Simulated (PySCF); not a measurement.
Species: C₆H₅NO₂.
Geometry (PBE0-D3(BJ)/def2-SVP, Å), atoms numbered from 1 in this order:
```xyz
14
C6H5NO2 angstrom
O      2.2241   -1.2755    0.8964
C      1.5294   -1.8512    0.1170
O      0.3925   -1.4078   -0.4474
C     -0.1849   -0.1835   -0.2144
C     -1.3549    0.0550   -0.9351
C     -2.0024    1.2715   -0.7515
N     -1.5687    2.2219    0.0740
C     -0.4526    1.9755    0.7503
C      0.2907    0.7967    0.6560
H      1.7201   -2.8708   -0.2749
H     -1.7368   -0.7044   -1.6191
H     -2.9236    1.4845   -1.3056
H     -0.1057    2.7660    1.4257
H      1.1986    0.6535    1.2355
```

The closed-shell ground state was solved at several levels (PySCF, density fitting, gas phase, non-relativistic).

| level | basis functions | HOMO (eV) | LUMO (eV) | gap (eV) | dipole (D) |
| --- | --- | --- | --- | --- | --- |
| wB97X-D/pcSseg-1 | 178 | -9.58 | 0.47 | 10.05 | 2.53 |
| B3LYP/pcJ-1 | 293 | -7.36 | -1.50 | 5.86 | 2.44 |
| wB97X-D/def2-SVPD | 226 | -9.58 | 0.38 | 9.96 | 2.51 |

(1) What might PBE0/pcSseg-1 (178 basis functions) give for the same quantities?

(2) Over all these levels, which gives the widest orbital gap and which the narrowest?

(3) How far do the dipole and the HOMO energy spread over the levels?

Results:

(1) HOMO -7.64 eV, LUMO -1.30 eV, gap 6.34 eV, dipole 2.47 D.

(2) wB97X-D/pcSseg-1 (range-separated hybrid) has the widest, 10.05 eV, and B3LYP/pcJ-1 (global hybrid, 20 % exact exchange) the narrowest, 5.86 eV. Functional and basis both differ between the two, so the spread mixes both effects.

(3) The dipole runs from 2.44 to 2.53 D (mean 2.49 D) and the HOMO from -9.58 to -7.36 eV.

One conformer stands for the species.

Wall-clock times with 14 atoms in the input: PBE0/pcSseg-1 NMR shielding, 21 s; wB97X-D/pcSseg-1 NMR shielding, 25 s; B3LYP/pcJ-1 indirect spin-spin coupling, 42 s; TDDFT wB97X-D/def2-SVPD, 3.7 min. They ran on one thread (processor not recorded). This isn't a like-for-like benchmark.
